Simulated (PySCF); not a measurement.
Some computed properties have been withheld. Give your best values.

Species: C₈H₁₅FN (charge +1).
Atom-mapped SMILES: `[F:1][C@@H:2]1[CH2:3][CH2:4][NH2+:5][C@H:6]([CH:7]2[CH2:8][CH2:9]2)[CH2:10]1` (hydrogens: H11 on C2; H12, H13 on C3; H14, H15 on C4; H16, H17 on N5; H18 on C6; H19 on C7; H20, H21 on C8; H22, H23 on C9; H24, H25 on C10)

```csv
property,level,value
point group of the GFN2-xTB geometry,GFN2-xTB,C1
"rotational constants A, B, C of the GFN2-xTB geometry",GFN2-xTB,"2.484, 0.908, 0.811 GHz"
HOMO energy,PBE0/pcSseg-1,?
LUMO energy,PBE0/pcSseg-1,?
13C chemical shifts (computed TMS as zero) by class,GIAO PBE0/pcSseg-1,?
1H chemical shifts (computed TMS as zero) by class,GIAO PBE0/pcSseg-1,"5.77 (H11), 5.53 (H16), 4.59 (H17), 3.86 (H14), 3.23 (H15), 3.03 (H25), 2.86 (H13), 2.58 (H18), 2.36 (H12), 2.16 (H24), 1.39 (H23), 1.35 (H19), 1.15 (H20), 0.79 (H22), 0.37 (H21) ppm"
"isotropic shieldings of nuclei other than C and H, by class",GIAO PBE0/pcSseg-1,"191 (N5), 359 (F1) ppm"
```

The electronic properties come from PySCF, for the isolated species, density fitting.

Problem. Give the LUMO energy.

Solution. -3.76 eV.

Problem. Give the 13C chemical shifts (computed TMS as zero) by class.

Solution. 90.0 (C2), 67.3 (C6), 43.9 (C4), 32.9 (C10), 30.9 (C3), 20.0 (C7), 7.6 (C9), 6.2 (C8) ppm.

Problem. Give the HOMO energy.

Solution. -12.42 eV.

The rotational constants make it an asymmetric top with κ = (2B − A − C)/(A − C) = -0.88, nearer the prolate limit (−1). With B = h/(8π²I), that is 505.379 GHz u Å² over I, the principal moments of inertia are 203.5, 556.7 and 622.8 u Å² (most abundant isotopes); the inertial defect Ic − Ia − Ib is -137.4 u Å² (zero for a rigid planar frame, negative otherwise).

For the NMR shielding job (PBE0/pcSseg-1), rough CPU time on one thread of a shared machine: about 50 s.

One conformer stands for the species.

The PBE0/pcSseg-1 NMR shielding run behind this (25 atoms in its input) took 49 s of wall time on one thread (processor not recorded).
